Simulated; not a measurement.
Valence configurations of Cf II (all share [Rn]). Calculated with a radial shooting solver on a logarithmic mesh with Libxc functionals: Dirac Kohn-Sham, PBE, spin-unpolarised, spherical densities, finite nucleus; open shells fill j = l - 1/2 first; Fermi nuclear charge, rms radius 5.84 fm (estimated from 0.836 A^(1/3) + 0.57 fm). Energies are relative to 5f10 7s1; eigenvalues in eV.

[
 {"valence": "5f10 7s1", "E (eV)": "0.000", "e(5f5/2)": "-11.274", "e(5f7/2)": "-9.664", "e(6d3/2)": "-", "e(7p1/2)": "-", "e(7s1/2)": "-9.334"},
 {"valence": "5f9 6d1 7s1", "E (eV)": "4.131", "e(5f5/2)": "-15.213", "e(5f7/2)": "-13.508", "e(6d3/2)": "-8.052", "e(7p1/2)": "-", "e(7s1/2)": "-10.070"},
 {"valence": "5f9 7s1 7p1", "E (eV)": "6.151", "e(5f5/2)": "-17.836", "e(5f7/2)": "-16.120", "e(6d3/2)": "-", "e(7p1/2)": "-7.434", "e(7s1/2)": "-11.371"},
 {"valence": "5f10 6d1", "E (eV)": "2.611", "e(5f5/2)": "-10.121", "e(5f7/2)": "-8.517", "e(6d3/2)": "-6.098", "e(7p1/2)": "-", "e(7s1/2)": "-"},
 {"valence": "5f9 6d1 7s0.5 7p0.5", "E (eV)": "5.977", "e(5f5/2)": "-15.754", "e(5f7/2)": "-14.047", "e(6d3/2)": "-8.463", "e(7p1/2)": "-6.678", "e(7s1/2)": "-10.391"},
 {"valence": "5f10 7p1", "E (eV)": "3.444", "e(5f5/2)": "-12.397", "e(5f7/2)": "-10.784", "e(6d3/2)": "-", "e(7p1/2)": "-6.532", "e(7s1/2)": "-"},
 {"valence": "5f9.5 7s1.5", "E (eV)": "0.631", "e(5f5/2)": "-13.931", "e(5f7/2)": "-12.270", "e(6d3/2)": "-", "e(7p1/2)": "-", "e(7s1/2)": "-10.046"},
 {"valence": "5f8 6d2 7s1", "E (eV)": "10.982", "e(5f5/2)": "-19.293", "e(5f7/2)": "-17.492", "e(6d3/2)": "-9.215", "e(7p1/2)": "-", "e(7s1/2)": "-10.672"},
 {"valence": "5f9.5 6d1 7s0.5", "E (eV)": "2.905", "e(5f5/2)": "-12.564", "e(5f7/2)": "-10.910", "e(6d3/2)": "-7.031", "e(7p1/2)": "-", "e(7s1/2)": "-9.419"},
 {"valence": "5f10 7s0.5 7p0.5", "E (eV)": "1.712", "e(5f5/2)": "-11.840", "e(5f7/2)": "-10.229", "e(6d3/2)": "-", "e(7p1/2)": "-6.233", "e(7s1/2)": "-9.678"}
]

NIST lists [Rn] 5f10 7s1 as the ground configuration; this level of theory agrees among the configurations tried. The energies are those of spherical spin-averaged densities, not of single terms.

Run times: 10 timed runs behind this took 0.17 to 0.21 s of wall time each (median 0.19 s), on one thread (processor not recorded).
